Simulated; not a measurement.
Reactions of C₄H₅F₃ (`CC=C(F)C(F)F`).

Program: an electronic-structure code. Geometries: PBE0-D4/def2-TZVP. ΔE: electronic, gas phase. CCSD(T)/CBS is the MP2 limit (def2-TZVPP, def2-QZVPP) plus CCSD(T) − MP2 in def2-TZVPP, frozen cores. This one scheme is used for every species, atoms too. For atomizations the MP2-based limit and the directly extrapolated one differ by several kJ/mol either way, and by 10 to 25 for some Ge, Se and Sn compounds, so smaller differences from it don't rank the levels. Double bonds are as drawn, so ΔE can hold a change between cis and trans. Functionals use def2-TZVPP. No spin–orbit coupling; open shells (•) take unrestricted orbitals. Spin–orbit coupling would lower the free atoms: a little for C, F. One conformer a species, not always the lowest.

| reaction | B2PLYP (kcal/mol) | ωB97X-V (kcal/mol) | MP2/CBS(def2) (kcal/mol) | PBE-D4 (kcal/mol) |
| --- | --- | --- | --- | --- |
| `C/C=C(\F)C(F)F` + ethanol → `CCOC(F)F` + `C/C=C\F` | -3.8 | -3.9 | -2.6 | -2.9 |
| `C/C=C(\F)C(F)F` + H–F → `F/C=C(\F)C(F)F` + CH₄ | 13.8 | 13.2 | 19.3 | 12.9 |
| `C/C=C(\F)C(F)F` + H₂ → `C/C=C(\F)CF` + H–F | -16.4 | -14.6 | -19.2 | -14.5 |
| `C/C=C(\F)C(F)F` → `C/C=C/C(F)(F)F` | -13.2 | -13.5 | -14.2 | -12.1 |
| `C/C=C(\F)C(F)F` + `C[SiH2]O` → `C[SiH2]OC(F)F` + `C/C=C\F` | -1.1 | -1.6 | 0.3 | -0.7 |
| `C/C=C(\F)C(F)F` + `CC(N)O` → `CCC(N)O` + `C=C(F)C(F)F` | 3.8 | 3.3 | 3.3 | 4.0 |
| `C/C=C(\F)C(F)F` → `FC1CCC1(F)F` | 3.9 | -1.6 | 0.3 | 1.9 |
| `C/C=C(\F)C(F)F` → 4 C• + 3 F• + 5 H• | 1177.2 | 1190.8 | 1219.8 | 1232.7 |
| `C/C=C(\F)C(F)F` → `C/C(F)=C/C(F)F` | -4.5 | -4.4 | -4.7 | -4.4 |
| `C/C=C(\F)C(F)F` → `F[C]F` + `C/C=C\F` | 58.6 | 61.0 | 64.5 | 61.2 |

(1) Give the CCSD(T)/CBS values in the same order. (An estimate is asked.)

Largest T1 diagnostic: 0.017, for `F[C]F`.

## Answers

(1) Computed: -2.9, 17.0, -18.0, -13.8, -0.3, 3.0, 1.3, 1186.5, -4.3, 59.8 kcal/mol.

Wall-clock times of runs on species here (2 to 14 atoms): PBE0-D4/def2-TZVPP single point (18 runs), 0.05 to 4.9 s each; PBE-D4/def2-TZVPP single point (18 runs), 0.1 to 4.2 s each; wB97X-V/def2-TZVPP single point (18 runs), 0.15 to 13 s each; PBE0-D4/def2-TZVP relaxation (18 runs), 0.15 to 41 s each; PBE0-D4/def2-TZVP vibrational analysis (16 runs), 0.15 s to 4.9 min each; CCSD(T)/def2-TZVPP single point (18 runs), 0.1 s to 10 min each. They ran on 2 to 4 threads of various AMD EPYC, Arm Neoverse and Intel Xeon processors (where recorded). Some hosts were shared with other jobs. The program was a development build.
